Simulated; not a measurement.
Born–Oppenheimer molecular dynamics of GeH₆O (8 atoms, charge 0, multiplicity 1). It starts at the highest image of a converged band. Of that band: Beside the main top the profile has a ripple of under 15 meV (maxima at images 2, 5), which may be a very shallow well or noise. Neighbouring images differ by up to 1.4 eV, so the band resolves the path poorly. A vibrational analysis at the climbing image gives one clearly imaginary mode, 1333i cm⁻¹: a first-order saddle point.

All numbers below come from RKS PBE0-D4/def2-SVP.

```yaml
ensemble: NVE (velocity Verlet)
time_step: 0.5 fs
steps_asked: 200
starting_velocities_drawn_for: 100 K
seed: 2633
```

First frame:

```xyz
8
Properties=species:S:1:pos:R:3
Ge -0.387 0.376 -0.509
O 0.623 -1.101 0.417
H 0.131 1.825 -0.462
H -1.911 0.203 -0.498
H 0.124 -0.202 -1.864
H 0.253 -0.392 1.258
H -0.408 0.461 1.409
H 1.576 -1.170 0.249
```

(1) How far do the bonds stretch over the last three quarters of this one trajectory? (Pairs bonded in most of those frames.)

Answers

(1) 
| bond | mean (Å) | spread (Å) | shortest | longest |
| --- | --- | --- | --- | --- |
| Ge1–O2 | 1.781 | 0.083 | 1.67 | 1.92 |
| Ge1–H3 | 1.543 | 0.010 | 1.53 | 1.56 |
| Ge1–H4 | 1.541 | 0.021 | 1.51 | 1.57 |
| Ge1–H5 | 1.550 | 0.015 | 1.52 | 1.58 |
| O2–H8 | 0.963 | 0.007 | 0.95 | 0.98 |
| H6–H7 | 0.766 | 0.039 | 0.71 | 0.82 |

Mean temperature of the second half: 1873 K. The conserved energy stayed within 0.22 meV per atom of its start (net change 0.13 meV per atom), so the integration is sound. The system heated up, since it started high on the potential surface and ran downhill. A run of 0.1 ps of so small a system gives no equilibrium averages. The orbitals stay closed-shell, which can raise the energy where a bond breaks towards radicals; this wasn't checked here.

Time of the run: 2.9 min on 2 threads of Arm Neoverse V2, with other jobs on the host, peak memory 0.18 GiB.
